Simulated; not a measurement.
Question: The mean radii <r> (bohr) of the occupied orbitals of an atom or ion are listed with their occupations. All-electron calculation, scalar-relativistic Kohn-Sham, PBEsol, spin-polarised, spherical densities, point nucleus. Program: a radial shooting solver on a logarithmic mesh with Libxc functionals.

orbital  occ.      <r>
1s down     1  0.01063
1s up       1  0.01063
2s up       1  0.04464
2s down     1  0.04464
2p up       3  0.04412
2p down     3  0.04412
3s up       1   0.1161
3s down     1   0.1161
3p up       3   0.1247
3p down     3   0.1247
3d up       5   0.1146
3d down     5   0.1146
4s up       1   0.2483
4s down     1   0.2483
4p up       3   0.2758
4p down     3   0.2758
4d up       5   0.2848
4d down     5   0.2848
4f up       7   0.2720
4f down     7   0.2720
5s up       1   0.4951
5s down     1   0.4951
5p up       3   0.5697
5p down     3   0.5697
5d up       5   0.6493
5d down     5   0.6490
6s up       1    1.050
6s down     1    1.045
6p up       3    1.331
6p down     3    1.320
5f up       7   0.8328
5f down     7   0.8270
7s up       1    2.639
6d up       4    2.031
7s down     1    2.735

Name the element and its charge. Open shells, if any, are filled with parallel spins first.

Answer: Z = 107, bohrium, charge +1: Bh+ in [Rn] 5f14 6d4 7s2. The 1s radius gives Z: for a bare nucleus <r> = (2 gamma + 1)/(2Z) with gamma = sqrt(1 - (Z/c)^2), 0.01051 bohr for Z = 107, and screening makes it slightly larger (0.01063 here). The occupations add up to 106, and the charge is Z minus that.

The run behind this took 0.54 s (wall time) on one thread (processor not recorded).
